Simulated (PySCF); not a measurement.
A species of formula C9H9N has this rotational fingerprint, computed with PBE0-D3(BJ)/def2-SVP geometry optimisation, gas phase (PySCF 2.14.0):

- Rotational constants: A = 2004, B = 1389, C = 829.2 MHz
- Dipole components: |μa| = 2.96 D, |μb| = 0.10 D, |μc| = 0.00 D
- Inertial defect: -6.44 u·Å²
- κ: -0.05

Question: Which candidate fits, each taken in the one conformer that was computed?
A. `[CH:1]#[C:2]/[C:3]([C:4]#[N:5])=[CH:6]/[CH2:7][C:8](=[CH2:9])[CH3:10]` with C3–C6–C7–C8 -109°, C6–C7–C8–C9 -111°
B. `[H]/[N:1]=[CH:2]\[c:3]1[cH:4][cH:5][cH:6][c:7]2[c:8]1[CH2:9][CH2:10]2` with N1–C2–C3–C4 180°
C. `[CH2:1]=[CH:2][c:3]1[cH:4][cH:5][c:6]([N:7]=[CH2:8])[cH:9][cH:10]1` with C1–C2–C3–C4 2°, C5–C6–N7–C8 -140°

Answer: B. It is [H]/N=C\c1cccc2c1CC2, an asymmetric top, point group Cs. The candidates at the same level (rigid rotor, commonest isotopes):

| SMILES | A (MHz) | B (MHz) | C (MHz) | μa (D) | μb (D) | μc (D) | Δ (u·Å²) | point group | rotor |
| --- | --- | --- | --- | --- | --- | --- | --- | --- | --- |
| C=Cc1ccc(N=C)cc1 | 4683 | 724.2 | 636.4 | 0.17 | 1.07 | 0.91 | -11.61 | C1 | near-prolate asymmetric top |
| [H]/N=C\c1cccc2c1CC2 | 2004 | 1389 | 829.2 | 2.96 | 0.10 | 0.00 | -6.44 | Cs | asymmetric top |
| C#C/C(C#N)=C/CC(=C)C | 2137 | 768.5 | 653.7 | 1.25 | 3.37 | 0.06 | -120.91 | C1 | asymmetric top |

`C=Cc1ccc(N=C)cc1` has A 134 % too high; `C#C/C(C#N)=C/CC(=C)C` has B 45 % too low. In the right answer the mirror of this Cs structure is the ab plane, so μc vanishes by symmetry. No structure here is proved a minimum.

Cost: 3 timed runs behind this (PBE0-D3(BJ)/def2-SVP geometry optimisation; inputs of 19 atoms) needed 1.9 to 5.1 min of wall time each, on one thread (processor not recorded).
